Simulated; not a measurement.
Cu(NCMe)H (C2H4CuN). Charge 0, multiplicity 1. Geometry PBE0-D4/def2-SVP, basis def2-TZVP.

```
run  HOMO (eV)  LUMO (eV)
  A      -4.72      -1.59
  B      -5.77      -0.48
  C      -4.64      -1.51
  D      -5.69      -0.62
  E      -4.75      -1.37
```

Problem. The runs used PBE, PBE0, r2SCAN, r2SCAN0, revPBE. Estimate which is which.

Solution. A PBE (0 % exact exchange); B r2SCAN0 (25 % exact exchange); C revPBE (0 % exact exchange); D PBE0 (25 % exact exchange); E r2SCAN (0 % exact exchange). Exact exchange lowers occupied and raises empty levels; among semilocal functionals meta-GGAs tend to open the gap a little, and such runs are hard to tell apart. The gap grows from 3.12 eV (revPBE) to 5.29 eV (r2SCAN0).

Time and hardware: 5 timed runs behind this (inputs of 8 atoms) took 3.8 to 9 s of wall time each (median 5.5 s), on 2 threads of Arm Neoverse N1. The hosts were shared, so the times are rough. The program was a development build.
